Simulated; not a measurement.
# One elementary step

Start structure (CH$_{5}$InS, singlet), relaxed at PBE0-D4/def2-TZVP:

```
8
angstrom
In -0.1758 0.3073 -0.6527
H -0.5057 1.5803 -1.7575
S -0.3265 -1.9065 -1.5668
H -0.6581 -1.4938 -2.8005
C 0.3493 0.3659 1.4217
H -0.4659 0.8063 1.9985
H 1.2387 0.9810 1.5669
H 0.5440 -0.6406 1.7903
```

The step: CH₅InS ([CH3][InH][SH]) → CH₃InS ([CH3][In][S]) + H₂; bonds formed: H2–H4; bonds broken: In1–H2, S3–H4. Program: an electronic-structure code. Basis: def2-TZVPP and def2-QZVPP. Cores are frozen in the correlated methods. Filled d shells of the heavier atoms are correlated. Core potentials replace the inner electrons of the atoms past krypton. The def2 sets are not built for correlating such inner shells, so the correlated values are less sure here. Extrapolation: Hartree–Fock as exp(−7.88 √X), correlation as X^−2.97. Energies below are by CCSD(T) at an estimated basis limit (MP2 extrapolated from triple and quadruple zeta, plus CCSD(T) − MP2 in triple zeta).

Question: What are the electronic barrier and the energy of the step, from the start structure to the end structure? (Judge from chemistry; the value comes from the calculation.)

Answer: The calculation gives: Barrier 46.87 kcal/mol; step energy 14.95 kcal/mol (uphill); reverse barrier, their difference, 31.92 kcal/mol. Barrier and step energy count from the start structure, the reverse barrier from the end structure.

The saddle point: One imaginary mode of 1529i cm⁻¹.
```csv
pair,start (Å),saddle (Å),end (Å)
H2–H4,3.25,1.06,0.75
In1–H2,1.72,2.04,3.40
S3–H4,1.34,1.72,3.73
```

Zero-point energy (harmonic, PBE0-D4): ZPE is 31.74 kcal/mol at the start and 29.91 kcal/mol at the saddle, so the barrier goes from 46.87 to 45.04 kcal/mol.

The T1 diagnostic stays at or below 0.018.

Labels in which every atom is bracketed show which atoms are joined, not bond orders.

For scale, one of the runs: CCSD(T)/def2-TZVPP, 193 basis functions, launched by `dft run in.yaml --threads 4 --pin off --events-out ev --progress --plain --max-ram 9574MiB`. Time: 56 s of wall clock on 4 CPU threads of an Intel Xeon; the host was shared. Peak host memory: 2.3 GiB.
